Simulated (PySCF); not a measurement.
Cost against size for one kind of job: GIAO PBE0/pcSseg-1 NMR shielding, non-relativistic, gas phase (PySCF 2.14.0, density-fitted response routines); work: shieldings, ring-centre shieldings, charges and field gradients. Hardware: one thread of an Arm Neoverse V1, no GPU, shared host. The host was shared with other jobs, so the times are rough.

```tsv
species (SMILES)	atoms	electrons	basis functions	SCF cycles	wall time
C[c+]1cc1Br	9	62	129	12	10 s
Fc1ccccn1	11	50	139	14	?
O=S1(=O)OCCO1	11	64	146	14	13 s
Oc1ccnc(Br)c1	12	84	180	12	25 s
C=C[B-]1(F)OC(=O)C(=O)O1	13	74	185	15	?
C[C@H]1[C@@H](C(=O)Cl)C[C@@H]1F	17	78	200	14	35 s
C=Cc1ccnn1C1CC1	20	72	220	14	?
[CH3][Ge@@]([SiH3])([GeH3])[CH]1CC1	21	116	244	11	98 s
```

Task: Estimate the withheld figures.

Result: `Fc1ccccn1`: 11 s; `C=C[B-]1(F)OC(=O)C(=O)O1`: 27 s; `C=Cc1ccnn1C1CC1`: 42 s.

Task: With all rows, how does the wall time grow with the number of basis functions N?

Result: A straight line through log(time) against log(N) has slope 3.3 between N = 129 and 244, and the rows scatter about it by a factor of about 1.2 (standard error of the fit). This is a fit to these rows, whose iteration counts differ, not the method's formal scaling.

Task: Which species took longest, and how many times the shortest run?

Result: `[CH3][Ge@@]([SiH3])([GeH3])[CH]1CC1`, at 98 s: about 9.8 times the shortest (10 s).
